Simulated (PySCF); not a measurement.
CH3BrZn, SMILES [CH3][Zn][Br]. Atoms are numbered in the order given.

```xyz
6

Zn     0.0000     0.0000    -0.8194
Br     0.0000     0.0000     1.4459
C      0.0000     0.0000    -2.7633
H     -0.8935    -0.5159    -3.1476
H      0.8935    -0.5159    -3.1476
H      0.0000     1.0318    -3.1476
```
Charge 0, spin multiplicity 1.

Coordinates come from a B3LYP-D3(BJ)/def2-SVP optimisation. The structure was generated by enumeration; whether it is a known compound was not checked.

All values below come from r2SCAN/def2-TZVPD (PySCF).

Mulliken values depend strongly on the basis, most of all with diffuse functions as here. ESP charges are fitted to the potential on shells at 1.4 to 2.0 van der Waals radii. Atomic charges (e):

| atom | IAO | meta-Löwdin | Mulliken | ESP fit |
|---|---|---|---|---|
| Zn1 | 1.20 | 1.09 | 0.21 | 0.55 |
| Br2 | -0.70 | -0.66 | -0.18 | -0.35 |
| C3 | -0.96 | -0.81 | -0.36 | -0.59 |
| H4 | 0.16 | 0.13 | 0.11 | 0.13 |
| H5 | 0.16 | 0.13 | 0.11 | 0.13 |
| H6 | 0.16 | 0.13 | 0.11 | 0.13 |
